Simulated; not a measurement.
Reactions of `[SiH3]C[SiH]1CO1`.

Isolated molecules relaxed with PBE0-D4/def2-TZVP; ΔE leaves out vibrations. CBS: MP2 limit from def2 TZ/QZ plus the TZ coupled-cluster correction, frozen cores. This one scheme is used for every species. def2 core potentials past Kr. For Br, Ga, Te outer-core shells are correlated without core-valence functions, which leaves a few kJ/mol of doubt a bond. Scalar relativity is left out up to krypton. One conformer a species, not always the lowest.

Order these by ΔE at CCSD(T)/CBS, lowest first. (Best estimate.)
A. `[SiH3]C[SiH]1CO1` + `[SiH3][GaH][SH]` → `[SiH3][S][GaH][SiH3]` + `C[SiH]1CO1`
B. `[SiH3]C[SiH]1CO1` + `OC[TeH]` → `[SiH3]OC[TeH]` + `C[SiH]1CO1`
C. `[SiH3]C[SiH]1CO1` + `O[SiH](O)Br` → `O[SiH](Br)O[SiH3]` + `C[SiH]1CO1`
D. `[SiH3]C[SiH]1CO1` + H–F → `F[SiH]1CO1` + `C[SiH3]`
E. `[SiH3]C[SiH]1CO1` → `CC1(O)[SiH2][SiH2]1`
F. `[SiH3]C[SiH]1CO1` + `BC(B)=C` → `B[SiH]1CO1` + `BC(=C)C[SiH3]`

D (-127.1 kJ/mol), C (-101.3 kJ/mol), B (-81.7 kJ/mol), A (-57.4 kJ/mol), F (+80.3 kJ/mol), E (+149.4 kJ/mol).

Largest T1 diagnostic: 0.018, for `B[SiH]1CO1`.

Wall times of runs on species here (2 to 14 atoms): PBE0-D4/def2-TZVP relaxation (15 runs), 0.76 s to 4.5 min each; PBE0-D4/def2-TZVP vibrational analysis (13 runs), 1.2 s to 3.4 min each. They ran on 2 to 4 threads of various AMD EPYC, Arm Neoverse and Intel Xeon processors (where recorded). Some hosts were shared, and the program was a development build.
